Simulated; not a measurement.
Two members of one family (Series HgX2), computed with an electronic-structure code in the gas phase; def2 core potentials for Hg, no spin–orbit coupling. The two geometries come from different levels. Binding counts from free atoms in the multiplicity of their measured ground term, without zero-point energy. A dash marks a value that wasn't run or was left out as unsound. The structures are stationary points that may keep the symmetry of their start. Remarks come from the PBE and PBE0 runs and from stability tests at other levels; not every state was tested. HOMO above LUMO (over both spins in singlets and doublets, within one spin in higher multiplets; at PBE or PBE0), or a gap under 0.15 eV within one spin, warns that the state may not be the lowest or that an electron is smeared out.

First: Hg(CN)2 (singlet, charge 0, B3LYP-D4/def2-SVP geometry).

```csv
atom,x (Å),y (Å),z (Å)
Hg1,-0.0007,0.0001,-0.0019
C2,1.0804,-1.6598,-0.4460
N3,1.7015,-2.6086,-0.6950
C4,-1.0811,1.6601,0.4430
N5,-1.7001,2.6082,0.6998
```

```json
{"level": "r2SCAN-D4/def2-TZVP", "HOMO (eV)": "-9.06", "LUMO (eV)": "-2.92", "gap (eV)": "6.14", "vertical IE (eV)": "11.87", "vertical triplet (eV)": "5.59", "binding per atom (eV)": "4.27"}
{"level": "PBE0-D4/def2-SVP", "HOMO (eV)": "-10.02", "LUMO (eV)": "-2.04", "gap (eV)": "7.98", "vertical IE (eV)": "–", "vertical triplet (eV)": "–", "binding per atom (eV)": "4.33"}
{"level": "PBE0-D4/def2-TZVP", "HOMO (eV)": "-10.11", "LUMO (eV)": "-2.36", "gap (eV)": "7.75", "vertical IE (eV)": "12.17", "vertical triplet (eV)": "5.73", "binding per atom (eV)": "4.34"}
{"level": "BHLYP-D4/def2-TZVP", "HOMO (eV)": "-11.25", "LUMO (eV)": "-1.67", "gap (eV)": "9.58", "vertical IE (eV)": "–", "vertical triplet (eV)": "–", "binding per atom (eV)": "3.97"}
{"level": "LC-ωPBE/def2-TZVP", "HOMO (eV)": "-12.98", "LUMO (eV)": "-0.42", "gap (eV)": "12.56", "vertical IE (eV)": "–", "vertical triplet (eV)": "–", "binding per atom (eV)": "4.39"}
```

Metal–donor distances: 2 × C 2.03 Å.

Second: HgMe2 (singlet, charge 0, PBE0-D4/def2-TZVP geometry).

```csv
atom,x (Å),y (Å),z (Å)
Hg1,0.000,0.000,0.000
C2,0.841,-1.470,1.234
H3,0.949,-2.411,0.689
H4,0.207,-1.647,2.105
H5,1.828,-1.158,1.583
C6,-0.841,1.470,-1.234
H7,-0.168,1.709,-2.059
H8,-1.029,2.384,-0.667
H9,-1.788,1.123,-1.651
```

Estimate the same table for the second.


```json
{"level": "r2SCAN-D4/def2-TZVP", "HOMO (eV)": "-6.18", "LUMO (eV)": "-0.38", "gap (eV)": "5.80", "vertical IE (eV)": "8.96", "vertical triplet (eV)": "5.35", "binding per atom (eV)": "3.30"}
{"level": "PBE0-D4/def2-SVP", "HOMO (eV)": "-7.01", "LUMO (eV)": "0.28", "gap (eV)": "7.28", "vertical IE (eV)": "–", "vertical triplet (eV)": "–", "binding per atom (eV)": "3.29"}
{"level": "PBE0-D4/def2-TZVP", "HOMO (eV)": "-7.07", "LUMO (eV)": "-0.10", "gap (eV)": "6.97", "vertical IE (eV)": "9.10", "vertical triplet (eV)": "5.54", "binding per atom (eV)": "3.30"}
{"level": "BHLYP-D4/def2-TZVP", "HOMO (eV)": "-8.02", "LUMO (eV)": "0.37", "gap (eV)": "8.38", "vertical IE (eV)": "9.00", "vertical triplet (eV)": "–", "binding per atom (eV)": "3.21"}
{"level": "LC-ωPBE/def2-TZVP", "HOMO (eV)": "-9.68", "LUMO (eV)": "1.49", "gap (eV)": "11.17", "vertical IE (eV)": "9.38", "vertical triplet (eV)": "–", "binding per atom (eV)": "3.31"}
```

Metal–donor distances: 2 × C 2.10 Å. Remarks: gap within one spin near zero at PBE or PBE0 (triplet).

Wall time of the runs: PBE0-D4/def2-SVP single point (2 runs, 5 to 9 atoms), 0.95 to 1.3 s each on 2 to 4 threads; BHLYP-D4/def2-TZVP single point (3 runs, 5 to 9 atoms), 1.6 to 5.5 s each on 2 to 4 threads; LC-wPBE/def2-TZVP single point (3 runs, 5 to 9 atoms), 1.4 to 4.6 s each on 2 to 4 threads; B3LYP-D4/def2-SVP relaxation (5 atoms), 6.5 s on 4 threads; r2SCAN-D4/def2-TZVP single point (6 runs, 5 to 9 atoms), 1.9 to 33 s each on 2 to 4 threads; PBE0-D4/def2-TZVP relaxation (9 atoms), 13 s on 2 threads; PBE0-D4/def2-TZVP single point (6 runs, 5 to 9 atoms), 1.6 to 53 s each on 2 to 4 threads. They ran on Intel Xeon Platinum 8259CL or Intel Xeon Platinum 8375C. Launch command of the longest: `dft run in.yaml --threads 4 --pin off --events-out ev --progress --plain --max-ram 3916MiB`. This isn't a like-for-like benchmark. The hosts were shared with other jobs. The program was a development build.
